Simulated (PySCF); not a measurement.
**Dipole moment and polarisability of `[SiH3]c1cpco1`**

Species: C₃H₅OPSi.
Numbering: `[SiH3:1][c:2]1[cH:3][p:4][cH:5][o:6]1` (hydrogens: H7, H8, H9 on Si1; H10 on C3; H11 on C5)

Structure used (GFN2-xTB, normal-mode sample at 1000 K), in Å, numbered top down from 1:
```
atom  x, y, z in Å
Si1    1.9224   -0.4023   -0.1073
C2     0.1564    0.1712    0.0856
C3    -0.7466    1.2595    0.4362
P4    -2.5056    1.0046    0.3034
C5    -1.9890   -0.5973   -0.2740
O6    -0.7556   -0.8467   -0.3086
H7     2.3386   -1.6972    0.4060
H8     2.6466    0.8266    0.2003
H9     2.3245   -1.0409   -1.4040
H10   -0.4478    2.2926    0.6220
H11   -2.5961   -1.4921   -0.1956
```

Level: B3LYP/def2-SVPD (PySCF), static field, nuclei fixed, core orbitals frozen in the response. The polarisability tensor in these axes (au):

```
x   128.92 -13.27  -4.09
y   -13.27  90.58   9.19
z    -4.09   9.19  67.70
```

Problem. Diagonalise the tensor; give its mean and Δα, where Δα² is half the sum of the squared differences of the eigenvalues.

Solution. Principal values 64.46, 88.99 and 133.75 au; mean 95.73 au = 14.19 Å³ = 15.78 × 10⁻⁴⁰ C²·m²/J; Δα = 60.85 au (64 % of the mean).

Problem. What is the dipole moment, and where does it point?

Solution. (0.34, -0.14, 0.36) D, 0.51 D in size, pointing from the negative to the positive side. Measured along this direction, the outermost atoms are P4 at the negative end and H7 at the positive end.

Problem. Orientational against electronic polarisability at 273 K (dilute gas, rigid molecules)?

Solution. In Gaussian units μ²/3kT = 2.34 Å³ against 14.19 Å³, a ratio of 0.16; the Debye molar polarisation (4π/3)N_A(α + μ²/3kT) is 41.7 cm³/mol, leaving out the vibrational part.

Problem. Rayleigh depolarisation ratio (linearly polarised light, static tensor)?

Solution. ρ = 3Δα²/(45ᾱ² + 4Δα²) = 11107.1/(412417 + 14809.5) = 0.026.

Problem. Traceless (Buckingham) quadrupole moment about the centre of nuclear charge: eigenvalues?

Solution. -4.01, -2.53, 6.55 D·Å. The values depend on the origin, since the dipole doesn't vanish. The electronic extent ⟨r²⟩ about the same centre is 980 bohr², a root-mean-square distance of 2.14 Å for the 60 electrons.

Problem. Form Σ f/ω² (atomic units) for the 5 lowest TDDFT singlets, given as eV and f, and set it beside the mean polarisability, which is this sum over all singlets: 4.64, 0.1452; 4.94, 0.0214; 5.47, 0.0058; 5.70, 0.0073; 5.81, 0.3620.

Solution. They add up to 13.90 au, 14.5 % of the 95.73 au; the largest single term is 7.95 au, from the state at 5.81 eV. Terms in order: 4.99, 0.65, 0.14, 0.17, 7.95 au. Higher excitations give the rest. The strengths listed sum to 0.542.

Problem. Directions of the eigenvectors, and the extent of the frame along each?

Solution. Largest value along (0.94, -0.31, -0.10), where the nuclei span 5.41 Å; middle along (0.33, 0.89, 0.32), 4.33 Å; least along (-0.01, -0.34, 0.94), 1.93 Å. The response follows the extents in order.

This is a thermally displaced structure (GFN2-xTB, normal-mode sample at 1000 K), isolated molecule.

These values come from a run that also computed excited states. Rough CPU time on one thread of a shared machine: about 40 s.

Time and hardware: the TDDFT B3LYP/def2-SVPD run behind this (11 atoms in its input) took 47 s of wall time on one thread (processor not recorded).
